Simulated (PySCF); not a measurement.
Spectrum to structure. Method: PySCF 2.14.0, density-fitted response routines, TDDFT wB97X-D/def2-SVPD, vertical, gas phase, core orbitals frozen in the response. Geometries: PBE0-D3(BJ)/def2-SVP, one conformer each.

```
state  λ (nm)       f
   S1   237.0   0.023
   S2   207.2   0.085
   S3   183.6  0.0026
   S4   178.7   0.808
   S5   177.1   0.421
   S6   176.6  0.0031
   S7   172.2  0.0039
   S8   164.7   0.010
   S9   161.9  0.0046
  S10   161.3   0.019
```

Question: Which candidate is it? All have the formula C7H10OSi.
A. `C#C[SiH2]O/C=C/CC=C`
B. `C[SiH2]Oc1ccccc1`
C. `C#CC1=C[C@@H](C)[Si@@H](O)C1`
D. `C([C@H]1[Si@@H](C1)/C=C/OC)#C`

Answer: B. Its S1, at 5.23 eV, is the lowest among the candidates; the nearest of the others has S1 at 5.49 eV. S1 is HOMO→LUMO (76%), HOMO-1→LUMO+1 (22%). Löwdin shares by element: HOMO carbon 49% or more, oxygen 18% (atoms not listed hold the other 33%); LUMO carbon 73% or more (atoms not listed hold the other 27%). At the same level the other candidates give, for their lowest levels:
- `C#CC1=C[C@@H](C)[Si@@H](O)C1`: 226 nm (f 0.328); 224 nm (f 0.001); 202 nm (f 0.000); 191 nm (f 0.002); 184 nm (f 0.007); T1 3.46 eV; HOMO -8.43, LUMO 1.01 eV
- `C#C[SiH2]O/C=C/CC=C`: 214 nm (f 0.000); 209 nm (f 0.001); 200 nm (f 0.010); 197 nm (f 0.135); 196 nm (f 0.183); T1 4.29 eV; HOMO -8.54, LUMO 1.16 eV
- `C#C[C@@H]1C[Si@H]1/C=C/OC`: 225 nm (f 0.349); 216 nm (f 0.017); 197 nm (f 0.006); 193 nm (f 0.034); 191 nm (f 0.054); T1 4.17 eV; HOMO -7.96, LUMO 1.36 eV

Conformer computed: `[CH3:1][SiH2:2][O:3][c:4]1[cH:5][cH:6][cH:7][cH:8][cH:9]1`: C1–Si2–O3–C4 -178°, Si2–O3–C4–C5 178°.
Triplets come from the Tamm–Dancoff approximation.

Run times: 4 timed runs behind this (TDDFT wB97X-D/def2-SVPD; inputs of 19 atoms) needed 7.2 to 11 min of wall time each, on one thread of various AMD EPYC, Arm Neoverse and Intel Xeon processors. The hosts were shared with other jobs, which can slow a run.
